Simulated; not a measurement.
Reaction (ligand exchange at the Si–F bond): `F[SiH2][CH2][AlH2]` + H₂Se → `[AlH2][CH2][SiH2][SeH]` + H–F

Gas-phase electronic energies from the program, PBE0-D4/def2-TZVP geometries. CCSD(T)/CBS is the MP2 limit (def2-TZVPP, def2-QZVPP) plus CCSD(T) − MP2 in def2-TZVPP, frozen cores. This one scheme is used for every species. Functionals use def2-TZVPP. B3LYP here is the variant with VWN-RPA as its local correlation; programs differ in this. For Se outer-core shells are correlated without core-valence functions, which leaves a few kJ/mol of doubt a bond. Scalar relativity is left out up to krypton. Each species was taken in one conformer, which may not be the lowest. Close contacts that the SMILES don't draw, and that count in the energies: Se···Al 2.70 Å in `[AlH2][CH2][SiH2][SeH]`.

`F[SiH2][CH2][AlH2]`:

Z-matrix (Å, degrees):
```
Si
C 1 1.841
F 1 1.604 2 111.3
H 1 1.486 2 111.1 3 118.9
H 1 1.486 2 111.1 3 -118.9
Al 2 1.954 1 116.7 3 -179.8
H 2 1.097 1 107.8 3 -58.3
H 2 1.097 1 107.7 3 58.7
H 6 1.586 2 119.7 1 -89.6
H 6 1.586 2 119.7 1 91.3
```

H₂Se:

Cartesian coordinates in Å:
```
Se -0.147 -0.461 0.484
H 1.009 0.396 0.199
H -0.862 0.065 -0.683
```

`[AlH2][CH2][SiH2][SeH]`:

Cartesian coordinates in Å:
```
Al 1.148 -0.347 -1.017
C 0.779 0.400 0.812
Si -1.027 0.636 0.628
Se -1.514 -0.793 -1.190
H 1.779 -1.804 -1.116
H 1.317 0.725 -2.181
H 1.304 1.330 1.039
H 1.010 -0.344 1.579
H -1.951 0.239 1.722
H -1.422 1.957 0.081
H -1.423 -2.000 -0.355
```

H–F:

Cartesian coordinates in Å:
```
F -0.261 0.272 0.264
H 0.261 -0.272 -0.264
```

```tsv
level	ΔE (kcal/mol)	difference from CCSD(T)/CBS
PBE0-D4	5.2	-3.1
ωB97X-V	10.6	2.3
ωB97M-V	9.9	1.6
PBE	7.1	-1.2
revPBE	8.6	0.3
BLYP	15.8	7.5
PBE0	7.3	-1.0
B3LYP	15.1	6.8
MP2/def2-TZVPP	7.8	-0.5
MP2/CBS(def2)	6.5	-1.8
CCSD(T)/CBS	8.3	0
```

Largest T1 diagnostic among the species: 0.011.

Leaving LDA and LC-ωPBE aside and taking each functional with its dispersion term where it has one, the values, not all of them listed here, spread over 9.7 kcal/mol, from revPBE-D4 to CAM-B3LYP-D4. LDA lies −3.0 kcal/mol from PBE without D4. At CCSD(T), def2-SVP lies +2.8 kcal/mol from the extrapolated value and def2-TZVPP +1.3 kcal/mol.

CCSD(T)/CBS has its own doubt, a few kJ/mol and more with outer-core shells, so smaller differences from it don't rank the levels.

Wall times of runs on species here (2 to 11 atoms): revPBE-D4/def2-TZVPP single point (4 runs), 0.15 to 3.1 s each; CCSD(T)/def2-SVP single point (4 runs), 0.15 to 6 s each; LC-wPBE/def2-TZVPP single point (3 runs), 0.72 to 3.9 s each; wB97X-V/def2-TZVPP single point (4 runs), 0.4 to 13 s each; PBE0-D4/def2-TZVP relaxation (4 runs), 0.76 to 46 s each; PBE0-D4/def2-TZVP vibrational analysis (4 runs), 1.2 s to 3.2 min each. They ran on 2 to 4 threads of AMD EPYC 7R13 or Arm Neoverse V1 (where recorded). Some hosts were shared with other jobs. The program was a development build.
